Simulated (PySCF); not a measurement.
## Electronic absorption of (H2In-mu-CCH)2

Species: (H2In-mu-CCH)2, C₄H₆In₂.
Geometry (PBE0-D3(BJ)/def2-SVP, Å), atoms numbered from 1 in this order:
```
atom  x, y, z in Å
In1    1.234   -0.887   -0.612
H2     1.599   -0.434   -2.224
H3     1.811   -2.065    0.491
C4     1.113    1.086    0.582
C5     1.861    1.952    1.027
In6   -1.214    0.869    0.628
H7    -1.795    2.043   -0.476
H8    -1.585    0.424    2.242
C9    -1.093   -1.107   -0.559
C10   -1.840   -1.962   -1.029
H11    2.516    2.713    1.420
H12   -2.493   -2.715   -1.438
```

Theory: TDDFT PBE0/def2-SVPD, vertical, gas phase, core orbitals frozen in the response, def2 core potentials past Kr (PySCF). Spin–orbit coupling is left out.

Q: List the vertical singlet excitations with oscillator strengths and describe the spectrum.

A: 

```tsv
state	E (eV)	λ (nm)	ν̃ (cm⁻¹)	f	|μ| (D)	main configurations (H = HOMO, L = LUMO)
S1	4.83	256.6	38970	0.0000	0.01	H→L (78%), H-3→L+1 (15%)
S2	4.97	249.5	40090	0.0000	0.01	H→L+1 (52%), H-3→L (42%)
S3	5.60	221.3	45180	0.0000	0.00	H-2→L (82%), H→L+2 (12%)
S4	5.69	217.8	45910	0.064	1.72	H-1→L (96%)
S5	5.77	214.8	46550	0.0008	0.19	H-3→L (50%), H→L+1 (47%)
S6	5.89	210.5	47500	0.0000	0.04	H-3→L+1 (62%), H→L (20%), H-6→L (15%)
S7	5.97	207.5	48180	0.0000	0.03	H-1→L+1 (96%)
S8	6.01	206.3	48480	0.128	2.37	H-2→L+1 (59%), H-3→L+2 (16%), H-5→L (10%)
S9	6.42	193.0	51820	0.0028	0.34	H-5→L (67%), H-2→L+1 (24%)
S10	6.49	191.0	52350	0.270	3.31	H-4→L (85%)
```

Triplets, Tamm–Dancoff:

```csv
state,E (eV),λ (nm),"main configurations (H = HOMO, L = LUMO)"
T1,4.34,285.5,"H→L (72%), H-3→L+1 (19%)"
T2,4.39,282.6,"H-2→L (67%), H-5→L+1 (20%)"
T3,4.51,274.8,"H-2→L+1 (54%), H-5→L (31%)"
T4,4.52,274.4,"H→L+1 (44%), H-3→L (43%)"
```

The lowest singlet comes at 257 nm (466 kJ/mol) in the ultraviolet; it is dark (f under 0.0005); its leading configuration is HOMO→LUMO (78%). The most intense listed level is S10 at 6.49 eV (191 nm, f = 0.270), 1.66 eV above S1. It is the last of those listed, so stronger ones may follow. Löwdin shares by element: HOMO carbon 46% (atoms not listed hold the other 54%); LUMO carbon 26% or more, indium 26% (atoms not listed hold the other 48%). Orbital energies (eV): HOMO-3 -8.57, HOMO-2 -8.30, HOMO-1 -8.28, HOMO -7.84, LUMO -1.70, LUMO+1 -1.22, LUMO+2 -0.18. Weighted by f, the mean energy of these states is 6.25 eV. The listed states span 1.66 eV, and the widest gap between neighbours is 0.63 eV (S2 to S3). No computed singlet lies in the visible range (380 to 750 nm); the lowest, at 257 nm, stands 1.57 eV above its violet end (3.26 eV). All these states lie below the vertical ionisation energy of 9.45 eV (ΔSCF). Only the lowest 10 singlets were computed, as vertical energies without vibronic structure.

One conformer stands for the species.

Run time: the TDDFT PBE0/def2-SVPD run behind this (12 atoms in its input) took 2.2 min of wall time on one thread of Intel Xeon 6975P-C, with a peak memory of 0.99 GiB. The host was shared, so the time is rough.
